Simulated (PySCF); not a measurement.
C₆H₉S (charge -1).
Numbering: `[CH2:1]=[CH:2][CH2:3][C:4]1([S-:5])[CH2:6][CH2:7]1` (hydrogens: H8, H9 on C1; H10 on C2; H11, H12 on C3; H13, H14 on C6; H15, H16 on C7)

Computed geometry: GFN2-xTB, gas phase.

Problem. Give the optimised bond lengths and angles.

Solution. 
```
          bond  length (Å)   order
         C1=C2       1.322  double
         C2–C3       1.486  single
         C3–C4       1.532  single
         C4–S5       1.773  single
  C4–C6, C4–C7       1.507  single
         C6–C7       1.504  single
         C1–H8       1.081  single
         C1–H9       1.079  single
        C2–H10       1.082  single
C3–H11, C3–H12       1.096  single
C6–H13, C7–H15       1.085  single
C6–H14, C7–H16       1.081  single
```

Bonds in one row agree within 0.01 Å and their mean is given. Orders are formal, as drawn. A selection of angles:
```
     angle  degrees
  C2–C1–H8    121.9
  C2–C1–H9    122.3
  H8–C1–H9    115.8
  C1–C2–C3    125.3
 C1–C2–H10    120.8
 C3–C2–H10    113.9
  C2–C3–C4    109.8
 C2–C3–H11    110.7
 C2–C3–H12    109.5
 C4–C3–H11    110.7
 C4–C3–H12    107.3
H11–C3–H12    108.8
  C3–C4–S5    114.3
  C3–C4–C6    116.1
  S5–C4–C6    120.1
  C6–C4–C7     59.9
  C4–C6–C7     60.1
 C4–C6–H13    119.0
 C4–C6–H14    117.9
 C7–C6–H13    118.1
 C7–C6–H14    117.7
H13–C6–H14    113.8
```

Dihedral angles: C1–C2–C3–C4 -123° (anticlinal); C2–C3–C4–S5 -71° (synclinal); C3–C4–C6–C7 107° (anticlinal); C3–C4–C7–C6 -106° (anticlinal). The mirror-image conformer, all signs reversed, is as good.

C2 (alkene CH carbon) is planar (angles 125.3°, 120.8° and 113.9°, sum 359.9°, 0.02 Å off the plane of its three neighbours). The 6 C–C bonds span 1.322 Å (C1=C2, drawn double) to 1.532 Å (C3–C4, drawn single), a spread of 0.210 Å. Of the pairs four or more bonds apart, S5···H10 is among the closest relative to their van der Waals radii: 2.89 Å, 96 % of the sum of Bondi's values. The 3-membered ring C4–C6–C7 has internal angles of 59.9° to 60.1°. C1 (terminal =CH2 carbon) is planar (angles 122.3°, 121.9° and 115.8°, sum 360.0°, 0.00 Å off the plane of its three neighbours).

Point group: C1 (no symmetry element, even within 0.4 Å). GFN2-xTB frequencies: not computed here.

Time and hardware: the PBE0/pcSseg-1 NMR shielding run behind this (16 atoms in its input) took 38 s (wall time) on one thread (processor not recorded).
